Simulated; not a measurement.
The structure below was handed to an optimiser as a first guess. Ti2H8, start arrangement: two monomers face to face.

```xyz
10

Ti     0.0000     0.0000    -2.1000
Ti     0.0000     0.0000     2.1000
H      1.9100     0.0000    -2.1000
H      0.0000     1.9100    -2.1000
H     -1.9100     0.0000    -2.1000
H      0.0000    -1.9100    -2.1000
H      1.3506     1.3506     2.1000
H     -1.3506     1.3506     2.1000
H     -1.3506    -1.3506     2.1000
H      1.3506    -1.3506     2.1000
```
Charge 0, spin multiplicity 1.

Problem. Where does a relaxation with PBE0-D3(BJ)/def2-TZVP, restricted as run take it?

Solution. After 7 energy evaluations the energy has fallen by 107.4 kcal/mol and the intended bonds are there. The end point (D4d): saddle of order 2, 75i, 75i cm⁻¹. The lowest imaginary mode moves mainly H3, H5, H7, H8, H10. The symmetry of the start probably held the run here.
Followed downhill from there, the structure relaxes by a further 86.6 kcal/mol and now the atoms rearrange to a network that is three-dimensional, 12 bonds (3 H with 2 neighbours, 1 Ti with 6 neighbours, 1 Ti with 7 neighbours). Newly counted as bonds: Ti1–Ti2 (5.41 → 2.76 Å), Ti1–H8 (4.84 → 1.85 Å), Ti1–H9 (4.84 → 1.85 Å), Ti2–H3 (4.84 → 1.70 Å). The end point (Cs): saddle of order 2, 236i, 140i cm⁻¹. The lowest imaginary mode moves mainly H8, H9, H3, H6, H4.
Pushed off the saddle, the structure relaxes by a further 8.84 kcal/mol and now the bonds are those of the previous point: three-dimensional, 12 bonds (3 H with 2 neighbours, 1 Ti with 6 neighbours, 1 Ti with 7 neighbours) (now against before: sorted bond angles differing by up to 37°; H–Ti–Ti–H torsions 0/1/2/3/4° against 7/54/59°). The end point (Cs): minimum.

Final geometry:
```xyz
10

Ti    -0.4619    -0.0086    -1.1192
Ti     0.2817    -0.1160     1.5233
H      0.7335    -0.8787     0.0254
H     -0.1850     1.5685    -1.6944
H     -2.1168    -0.3905    -1.2745
H      0.4672    -1.1383    -1.9882
H      0.7814     1.4230     2.0085
H      0.2665     1.0549     0.2356
H     -1.1974    -0.3704     0.5734
H      1.4464    -1.3253     1.7099
```

Bonds are judged by distance (1.2 times the sum of covalent radii, 1.32 for bridging hydrogen, 1.5 where pieces are held stiffly; atoms across a flat four-ring of two O, N, S or halogen bridges, and doubly bridged s-block atoms, are not joined).
